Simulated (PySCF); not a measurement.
Mo(Bz)(CO)3 (C9H6MoO3), SMILES [Mo](<-[C-]#[O+])(<-[C-]#[O+])<-[C-]#[O+].c1ccccc1 (of its parts, which are bonded in the computed structure), neutral, multiplicity 1. Atoms are numbered in the order given.

```xyz
19

Mo     0.0000     0.0000     0.1174
C      0.2770     1.3924    -1.7925
C      1.3483     0.4439    -1.7922
C      1.0674    -0.9360    -1.7925
C     -0.2897    -1.3896    -1.7922
C     -1.3443    -0.4563    -1.7925
C     -1.0586     0.9457    -1.7922
H      0.4967     2.4601    -1.7786
H      2.3815     0.7916    -1.7781
H      1.8822    -1.6602    -1.7786
H     -0.5052    -2.4582    -1.7781
H     -2.3789    -0.7999    -1.7786
H     -1.8763     1.6666    -1.7781
O     -2.4917     0.5183     1.9523
C     -1.5573     0.3239     1.3003
O      1.6947     1.8988     1.9523
C      1.0591     1.1868     1.3003
O      0.7970    -2.4170     1.9523
C      0.4982    -1.5106     1.3003
```

Geometry: B3LYP-D3(BJ)/def2-SVP. The spin state was assumed, not searched. The isomer is the one that the SMILES or the coordinates give; other isomers of the formula were not compared. The def2 effective core potentials stand for the cores of Mo; spin–orbit coupling is left out.

Calculation: CAM-B3LYP/def2-SVP (PySCF).

ESP charges are fitted to the potential on shells at 1.4 to 2.0 van der Waals radii. Atomic charges (e):

```csv
atom,Mulliken,Löwdin,ESP fit
Mo1,-1.00,-1.22,-0.67
C2,0.04,0.04,-0.08
C3,0.04,0.04,-0.07
C4,0.04,0.04,-0.06
C5,0.04,0.04,-0.09
C6,0.04,0.04,-0.08
C7,0.04,0.04,-0.05
H8,…,0.06,0.16
H9,…,0.06,0.15
H10,…,0.06,0.15
H11,…,0.06,0.16
H12,…,0.06,0.16
H13,…,0.06,0.15
O14,…,-0.01,-0.26
C15,…,0.21,0.31
O16,…,-0.01,-0.26
C17,…,0.21,0.32
O18,…,-0.01,-0.26
C19,…,0.21,0.31
```

### Question
Complete the blanks. (Estimate from the structure and the level; the computed values follow.)

### Answer

- H8, Mulliken: 0.04
- H9, Mulliken: 0.04
- H10, Mulliken: 0.04
- H11, Mulliken: 0.04
- H12, Mulliken: 0.04
- H13, Mulliken: 0.04
- O14, Mulliken: -0.04
- C15, Mulliken: 0.22
- O16, Mulliken: -0.04
- C17, Mulliken: 0.22
- O18, Mulliken: -0.04
- C19, Mulliken: 0.22
